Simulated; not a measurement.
`C[Si@H]1C[C@H]1Cl` + `N=C=S` → `CN=C=S` + `ClC1C[SiH2]1`  (substitution at a C–Si bond)

Computed with an electronic-structure code on PBE0-D4/def2-TZVP structures; ΔE is electronic, products minus reactants. CCSD(T)/CBS adds triple-zeta CCSD(T) − MP2 to the extrapolated MP2 energy (def2 sets, frozen cores). This one scheme is used for every species. DFT in def2-TZVPP. Each species was taken in one conformer, which may not be the lowest.

```
            species  B2PLYP energy (Eh)
`C[Si@H]1C[C@H]1Cl`          -867.89621
            `N=C=S`          -491.49298
           `CN=C=S`          -530.77726
     `ClC1C[SiH2]1`          -828.58921
```

(1) Work out ΔE.

Largest T1 diagnostic among the species: 0.019.

Results:

(1) ΔE = (-530.77726) + (-828.58921) − (-867.89621) − (-491.49298) = 0.02272 Eh = +14.3 kcal/mol. CCSD(T)/CBS gives +15.6 kcal/mol.

The D4 term adds +1.1 kcal/mol with B3LYP and +0.6 kcal/mol with PBE0; it sums over pairs of atoms, weighted by their polarisabilities, and B3LYP, whose exchange is more repulsive, gets the larger term. In def2-TZVPP, CCSD(T) changes the Hartree–Fock value by +3.9 kcal/mol (the triples alone add +0.7 kcal/mol) and MP2 changes it by +4.0 kcal/mol.

B3LYP here is the variant with VWN-RPA as its local correlation; programs differ in this.

Wall-clock times of runs on species here (4 to 12 atoms): PBE0-D4/def2-TZVPP single point (4 runs), 1.6 to 3.8 s each on 2 to 4 threads; PBE0-D4/def2-TZVP vibrational analysis (3 runs), 20 to 86 s each on 2 threads. They ran on various AMD EPYC, Arm Neoverse and Intel Xeon processors. The hosts were shared with other jobs. The program was a development build.
